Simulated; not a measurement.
Relaxation path of Ga2(mu-H)2H4 (drawn without bridges, as H3Ga–GaH3: bonds 1 Ga–Ga, 6 Ga–H) (flat 2D drawing taken as the geometry; pre-relaxed with PBE0/def2-TZVP). Calculation: frozen-core MP2/def2-TZVP, restricted.

SMILES: [GaH3].[GaH3]
```xyz
8

Ga    -2.6042    -0.2123     0.0000
Ga     2.6041     0.2122     0.0000
H      4.1309    -0.1509     0.0000
H     -4.1308     0.1510     0.0000
H     -1.5291     0.9297     0.0000
H     -2.1578    -1.7155     0.0000
H      1.5290    -0.9297     0.0000
H      2.1579     1.7155     0.0000
```
Charge 0, spin multiplicity 1.

Energy above the end point at the optimiser's evaluations (trial steps that it rejected included):

| evaluation | kcal/mol |
|---|---|
| 1 | 0.20 |
| 2 | 0.04 |
| 3 | 0.03 |
| 4 | 0.01 |
| 5 | 0.01 |
| 6 | 0.00 |
| 7 | 0.00 |
| 8 | 0.00 |
| 9 | 0.00 |

Distances along the way (Å):

```json
[
 {"evaluation": "1", "H5–H7": "3.58", "Ga1–Ga2": "5.23"},
 {"evaluation": "2", "H5–H7": "3.54", "Ga1–Ga2": "5.17"},
 {"evaluation": "4", "H5–H7": "3.38", "Ga1–Ga2": "4.97"},
 {"evaluation": "5", "H5–H7": "3.34", "Ga1–Ga2": "4.91"},
 {"evaluation": "7", "H5–H7": "3.35", "Ga1–Ga2": "4.90"},
 {"evaluation": "9", "H5–H7": "3.41", "Ga1–Ga2": "4.89"}
]
```

Outcome: it ends as separated GaH3 + GaH3 (closest contact H5···H7 3.4 Å); saddle of order 2, 91i, 66i cm⁻¹ (C2h). The symmetry of the start probably held the run here. Following the 91i cm⁻¹ mode down leads 29.7 kcal/mol lower, to a minimum (hydrogen-bridged Ga2(mu-H)2H4, D2h: two new Ga–H bonds, 8 in all, and a short Ga–Ga contact).
